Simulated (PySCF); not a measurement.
Ga(H)2(Me)(OH2) (CH7GaO), SMILES O.[CH3][GaH2] (of its parts, which are bonded in the computed structure), neutral, multiplicity 1.

The structure is a stationary point at ωB97X-D3(BJ)/def2-SVP. The structure was generated by enumeration; whether it is a known compound was not checked.

The numbers are results of PySCF with TDDFT-ωB97X/def2-SVPD, not measurements.

Vertical excitations. Gas-phase values at a fixed geometry. State labels are in the subgroup Cs.

```csv
state,symmetry,energy (eV),λ (nm),f,main pairs
S1,A',6.40,194,0.023,"HOMO→LUMO 69 %, HOMO→LUMO+1 17 %"
S2,A",6.41,193,0.017,"HOMO−1→LUMO 76 %, HOMO−1→LUMO+1 14 %"
S3,A',7.53,165,0.023,"HOMO→LUMO+1 68 %, HOMO→LUMO 16 %"
S4,A",7.62,163,0.133,"HOMO−1→LUMO+1 72 %, HOMO−1→LUMO 14 %"
S5,A",8.04,154,0.007,HOMO−1→LUMO+2 80 %
S6,A',8.13,153,0.385,HOMO→LUMO+2 71 %
S7,A',8.56,145,0.157,HOMO→LUMO+3 68 %
S8,A",8.75,142,0.240,HOMO−1→LUMO+3 76 %
S9,A',8.87,140,0.173,"HOMO−2→LUMO 40 %, HOMO−4→LUMO 18 %, HOMO−1→LUMO+4 11 %, HOMO−5→LUMO 8 %"
S10,A",8.98,138,0.014,HOMO→LUMO+4 81 %
T1,A',6.17,201,0,"HOMO→LUMO 62 %, HOMO→LUMO+1 20 %"
T2,A",6.18,201,0,"HOMO−1→LUMO 66 %, HOMO−1→LUMO+1 18 %"
T3,A',7.27,171,0,"HOMO→LUMO+1 51 %, HOMO→LUMO+2 24 %, HOMO→LUMO 15 %"
T4,A",7.52,165,0,"HOMO−1→LUMO+1 61 %, HOMO−1→LUMO 19 %"
```
Triplets are in the Tamm–Dancoff approximation, which puts them higher than full response would, so one can lie above its singlet here.
